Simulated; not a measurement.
Results of a calculation; reference values are marked as such.
Task: Level of theory: scalar-relativistic Kohn-Sham, exchange-only LDA, spin-unpolarised, spherical densities, finite nucleus; Fermi nuclear charge, rms radius of each element as measured or else 0.836 A^(1/3) + 0.57 fm (a radial shooting solver on a logarithmic mesh with Libxc functionals). Response by self-consistent Sternheimer equations with the Hartree and adiabatic exchange-only LDA kernel, the relativistic mass of each level held fixed and spin-orbit coupling left out. For heavy and open-shell atoms this level of theory can miss by tens of per cent. Estimate the static dipole polarisabilities of Ra+ ([Rn] 7s1) and O ([He] 2s2 2p4) and the C6 coefficients of the three pairs.

Result: alpha = 98.80 and 6.580 bohr^3; C6 = 1115 (Ra+-Ra+), 131.3 (Ra+-O), 20.49 (O-O) hartree bohr^6.

Of two timed runs behind this, the shorter needed 0.27 s of wall time and the longer 1.9 s, on one thread (processor not recorded).
